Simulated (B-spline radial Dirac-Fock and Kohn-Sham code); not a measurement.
## Magnetic form factor of the 3d shell of Fr⁶³⁺

System: the Fr⁶³⁺ ion in the configuration [Ar] 3d6.

The computed values come from a B-spline atomic structure program: configuration-average Dirac-Fock orbitals. ⟨j_K⟩ is the integral of the 3d radial density with the spherical Bessel function j_K(4πsr), s = sin θ/λ.

```
s (Å⁻¹)    ⟨j0⟩    ⟨j2⟩    ⟨j4⟩
      0  1.0000  0.0000  0.0000
   0.04  0.9997  0.0001  0.0000
   0.05  0.9996  0.0002  0.0000
   0.06  0.9994  0.0002  0.0000
   0.08  0.9989  0.0004  0.0000
    0.1  0.9983  0.0007  0.0000
   0.13  0.9972  0.0011  0.0000
   0.16  0.9957  0.0017  0.0000
   0.21  0.9927  0.0029  0.0000
   0.26  0.9888  0.0045  0.0000
   0.34  0.9809  0.0076  0.0000
   0.43  0.9697  0.0121  0.0001
   0.55  0.9508  0.0195  0.0002
    0.7  0.9216  0.0308  0.0004
   0.89  0.8763  0.0481  0.0010
   1.14  0.8053  0.0743  0.0026
   1.45  0.7043  0.1095  0.0062
```

Radial moments of the shell: ⟨r²⟩ = 0.02262, ⟨r⁴⟩ = 0.0008587, ⟨r⁶⟩ = 4.921e-05 in powers of bohr.
